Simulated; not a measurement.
Ac V, 85 electrons, occupied as [Xe] 4f14 5d10 6s1 6p5 5f1 (not the ground configuration). Method: Dirac Kohn-Sham, Wu-Cohen GGA, spin-unpolarised, spherical densities, finite nucleus; open shells fill j = l - 1/2 first; Fermi nuclear charge, rms radius 5.6697 fm; computed with a radial shooting solver on a logarithmic mesh with Libxc functionals.

X-ray form factor f0, the Fourier transform of the density (f0(0) = 85):

sin(theta)/lambda (1/angstrom),f0 (electrons)
0.05,84.158
0.1,81.808
0.15,78.394
0.2,74.443
0.25,70.391
0.3,66.506
0.4,59.575
0.5,53.657
0.6,48.516
0.8,40.189
1,33.916
1.25,27.816
1.5,23.022
2,16.893

Timing: the calculation behind this needed 0.26 s of wall time on one thread of Arm Neoverse N1. The host was shared with other jobs, which can slow a run.
